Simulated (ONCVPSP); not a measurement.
Cutoff test, zinc (Zn), ONCV

ONCVPSP 4.0.1 input, shortened (lines: element, Z, core and valence counts, functional; n l f; lmax; l rc ep ncon nbas qcut; lloc lpopt rc5 dvloc0; l nproj debl; icmod fcfact rcfact), PBEsol, scalar-relativistic:

```
  Zn 30.00    3    5  -116133      upf
    1    0    2.00
    2    0    2.00
    2    1    6.00
    3    0    2.00
    3    1    6.00
    3    2   10.00
    4    0    1.75
    4    1    0.25
    2
    0    1.10    0.00    4    8   14.20
    1    1.20    0.00    5   10   13.90
    2    1.10    0.00    4    8   15.30
    2    5    1.10    0.00
    0    2    4.00
    1    2    0.90
    2    0    3.40
    3    5.50    1.70
```

**Question.** For each optimised wave give the share of its norm inside rc, the residual kinetic energy above qcut (Ha) and the cutoffs (Ha) for errors of 10, 1, 0.1 and 0.01 mHa per electron.

**Answer.**

```
wave  norm inside rc  residual KE  10 mHa  1 mHa  0.1 mHa  0.01 mHa
  3s           0.935      2.8e-08    44.8   58.6     70.0      79.4
  4s           0.033      5.2e-09    28.3   48.3     63.1      74.7
  3p           0.935      7.7e-09    40.6   51.4     61.1      69.5
  4p           0.012      5.4e-10    21.6   34.5     46.1      56.6
  3d           0.733      9.5e-07    74.0   87.7     98.6     107.1
```

The occupied waves need 88 Ha and 99 Ha for 1 and 0.1 mHa. Note: ghosts flagged at negative energy: s at -139.0 eV; no localised positive-energy state flagged. A true bound ghost makes a file unfit for plane-wave use. 2 of 4 tests not solved or not reliable.

Timing: the ONCVPSP run behind this took 3.2 s on one thread (processor not recorded).
